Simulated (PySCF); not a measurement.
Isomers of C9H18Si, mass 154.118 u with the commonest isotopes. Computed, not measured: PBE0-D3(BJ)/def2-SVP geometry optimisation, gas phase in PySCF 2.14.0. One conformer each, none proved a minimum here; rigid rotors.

Question: Order these by rotational constant A, smallest first.
A. `[CH3:1][C@H:2]1[CH2:3][CH2:4][Si:5]2([CH2:6][CH2:7][CH2:8][CH2:9]2)[CH2:10]1` with C1–C2–C3–C4 176°, C2–C3–C4–Si5 -37°, C3–C4–Si5–C6 139°, C4–Si5–C6–C7 137°
B. `[SiH3:1][CH2:2][C@:3]12[CH2:4][CH2:5][CH2:6][C@H:7]1[CH2:8][CH2:9][CH2:10]2` with Si1–C2–C3–C4 -178°, C2–C3–C4–C5 -144°, C3–C4–C5–C6 40°, C4–C5–C6–C7 -42°, C5–C6–C7–C8 -88°
C. `[CH3:1][C@H:2]1[CH2:3][CH2:4][CH2:5][Si:6]12[CH2:7][CH2:8][CH2:9][CH2:10]2` with C1–C2–C3–C4 166°, C2–C3–C4–C5 -51°, C3–C4–C5–Si6 36°, C4–C5–Si6–C7 113°
D. `[CH2:1]1[CH2:2][CH:3]([C@@H:4]2[CH2:5][CH2:6][CH2:7][SiH2:8][CH2:9]2)[CH2:10]1` with C2–C3–C4–C5 -65°, C10–C1–C2–C3 19°, C1–C2–C3–C4 -141°, C3–C4–C5–C6 171°, C4–C5–C6–C7 65°

Answer: B (1714 MHz), C (1794 MHz), D (2409 MHz), A (2512 MHz).

Question: Order these by dipole moment, smallest first.
A. `[SiH3:1][CH2:2][C@:3]12[CH2:4][CH2:5][CH2:6][C@H:7]1[CH2:8][CH2:9][CH2:10]2` with Si1–C2–C3–C4 -178°, C2–C3–C4–C5 -144°, C3–C4–C5–C6 40°, C4–C5–C6–C7 -42°, C5–C6–C7–C8 -88°
B. `[CH3:1][C@H:2]1[CH2:3][CH2:4][Si:5]2([CH2:6][CH2:7][CH2:8][CH2:9]2)[CH2:10]1` with C1–C2–C3–C4 176°, C2–C3–C4–Si5 -37°, C3–C4–Si5–C6 139°, C4–Si5–C6–C7 137°
C. `[CH2:1]1[CH2:2][CH:3]([C@@H:4]2[CH2:5][CH2:6][CH2:7][SiH2:8][CH2:9]2)[CH2:10]1` with C2–C3–C4–C5 -65°, C10–C1–C2–C3 19°, C1–C2–C3–C4 -141°, C3–C4–C5–C6 171°, C4–C5–C6–C7 65°

Answer: B (0.07 D), C (0.83 D), A (0.97 D).

Question: Order these by rotational constant C, smallest first.
A. `[CH3:1][C@H:2]1[CH2:3][CH2:4][CH2:5][Si:6]12[CH2:7][CH2:8][CH2:9][CH2:10]2` with C1–C2–C3–C4 166°, C2–C3–C4–C5 -51°, C3–C4–C5–Si6 36°, C4–C5–Si6–C7 113°
B. `[CH2:1]1[CH2:2][CH:3]([C@@H:4]2[CH2:5][CH2:6][CH2:7][SiH2:8][CH2:9]2)[CH2:10]1` with C2–C3–C4–C5 -65°, C10–C1–C2–C3 19°, C1–C2–C3–C4 -141°, C3–C4–C5–C6 171°, C4–C5–C6–C7 65°
C. `[CH3:1][C@H:2]1[CH2:3][CH2:4][Si:5]2([CH2:6][CH2:7][CH2:8][CH2:9]2)[CH2:10]1` with C1–C2–C3–C4 176°, C2–C3–C4–Si5 -37°, C3–C4–Si5–C6 139°, C4–Si5–C6–C7 137°
D. `[SiH3:1][CH2:2][C@:3]12[CH2:4][CH2:5][CH2:6][C@H:7]1[CH2:8][CH2:9][CH2:10]2` with Si1–C2–C3–C4 -178°, C2–C3–C4–C5 -144°, C3–C4–C5–C6 40°, C4–C5–C6–C7 -42°, C5–C6–C7–C8 -88°

Answer: B (522.3 MHz), C (617.2 MHz), A (720.1 MHz), D (771.8 MHz).

```json
{"SMILES": "C[C@H]1CC[Si]2(CCCC2)C1", "point group": "C1", "Ia (u·Å²)": "201.19", "Ib (u·Å²)": "790.26", "Ic (u·Å²)": "818.87", "κ": "-0.98", "μa (D)": "0.00", "μb (D)": "0.03", "μc (D)": "0.06"}
{"SMILES": "C[C@H]1CCC[Si]12CCCC2", "point group": "C1", "Ia (u·Å²)": "281.74", "Ib (u·Å²)": "601.25", "Ic (u·Å²)": "701.79", "κ": "-0.78", "μa (D)": "0.00", "μb (D)": "0.05", "μc (D)": "0.05"}
{"SMILES": "[SiH3]C[C@]12CCC[C@H]1CCC2", "point group": "C1", "Ia (u·Å²)": "294.91", "Ib (u·Å²)": "565.39", "Ic (u·Å²)": "654.81", "κ": "-0.74", "μa (D)": "0.92", "μb (D)": "0.24", "μc (D)": "0.23"}
{"SMILES": "C1CC([C@@H]2CCC[SiH2]C2)C1", "point group": "C1", "Ia (u·Å²)": "209.75", "Ib (u·Å²)": "813.74", "Ic (u·Å²)": "967.55", "κ": "-0.90", "μa (D)": "0.43", "μb (D)": "0.61", "μc (D)": "0.37"}
```

Time and hardware: 4 timed runs behind this (PBE0-D3(BJ)/def2-SVP geometry optimisation; inputs of 28 atoms) took 2.6 to 11 min of wall time each, on one thread of AMD EPYC or Arm Neoverse N1 (where recorded). Some hosts were shared with other jobs, which can slow a run.
